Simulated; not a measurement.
Problem. Successive ionisation energies (eV) of one element, from differences of total energies of ions in their ground configurations, starting at charge 22: 564.48, 593.72, 623.16, 753.45, 784.27, 814.70, 854.65, 886.37, 917.68, 1006.6, 1042.4, 1387.0, 1451.6, 1517.3, 1583.9, 1651.3, 1719.7, 1788.9, 1877.6, 1949.8, 2022.9, 2096.9. Calculated with a radial shooting solver on a logarithmic mesh with Libxc functionals: non-relativistic Kohn-Sham, TPSS, spin-polarised, spherical densities, point nucleus; open shells are filled with parallel spins first (spin-orbit coupling, left out, can overturn this in heavy ions); meta-GGA in the generalised Kohn-Sham scheme; relativity is left out, which matters for an element this heavy. Which element is it?

Solution. Neptunium (Z = 93). The first species listed is Np22+ in [Xe] 4f14 5d3, the last Np43+ in [Kr] 4d10 4f4.

Timing: 23 timed runs behind this took 0.16 to 0.25 s of wall time each (median 0.2 s), on one thread (processor not recorded).
